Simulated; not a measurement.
Species: Lr14+. Configuration: [Xe] 4f14 5d9 5f11 6s1 (not the ground configuration).

All-electron calculation, non-relativistic Kohn-Sham, PBE, spin-polarised, spherical densities, point nucleus; open shells are filled with parallel spins first (spin-orbit coupling, left out, can overturn this in heavy ions); relativity is left out, which matters for an element this heavy. Program: a radial shooting solver on a logarithmic mesh with Libxc functionals.

Energy parts (hartree):
| part | energy |
|---|---|
| total | -33498.7174 |
| kinetic | 33493.2229 |
| electron-nucleus | -78658.6306 |
| Hartree | 12181.6403 |
| exchange-correlation | -514.9501 |

Orbitals (lengths in bohr, moments of r in powers of bohr):
| orbital | occ. | eigenvalue (hartree) | <r^2> |
|---|---|---|---|
| 1s up | 1 | -4677.211 | 0.0002874 |
| 1s down | 1 | -4677.207 | 0.0002874 |
| 2s up | 1 | -837.6915 | 0.004375 |
| 2s down | 1 | -837.6738 | 0.004375 |
| 2p up | 3 | -813.8741 | 0.003202 |
| 2p down | 3 | -813.8604 | 0.003202 |
| 3s up | 1 | -225.8408 | 0.02591 |
| 3s down | 1 | -225.8003 | 0.02590 |
| 3p up | 3 | -213.8873 | 0.02350 |
| 3p down | 3 | -213.8495 | 0.02350 |
| 3d up | 5 | -191.5501 | 0.01758 |
| 3d down | 5 | -191.5172 | 0.01758 |
| 4s up | 1 | -67.06437 | 0.1117 |
| 4s down | 1 | -67.04078 | 0.1117 |
| 4p up | 3 | -61.32036 | 0.1108 |
| 4p down | 3 | -61.29515 | 0.1107 |
| 4d up | 5 | -50.55183 | 0.1068 |
| 4d down | 5 | -50.52219 | 0.1068 |
| 4f up | 7 | -35.45526 | 0.09400 |
| 4f down | 7 | -35.41681 | 0.09392 |
| 5s up | 1 | -21.89473 | 0.4370 |
| 5s down | 1 | -21.75509 | 0.4363 |
| 5p up | 3 | -19.48199 | 0.4642 |
| 5p down | 3 | -19.34048 | 0.4634 |
| 5d up | 5 | -15.14288 | 0.5333 |
| 5d down | 4 | -14.99781 | 0.5324 |
| 5f up | 7 | -9.72752 | 0.7300 |
| 5f down | 4 | -9.57934 | 0.7307 |
| 6s up | 1 | -9.46420 | 1.617 |
| 6s down | 0 | -9.33658 | 1.631 |

The highest occupied level is 6s up at -257.53 eV. Virial ratio -V/T = 2.00016. The spin density at the nucleus is 200.3 e/bohr^3 (1s 0.3, 2s -0.6, 3s -1.0, 4s -0.2, 5s -1.7, 6s 203.6). Spin moment in Bohr magnetons: 5.

Run time: the calculation behind this took 0.18 s (wall time) on one thread (processor not recorded).
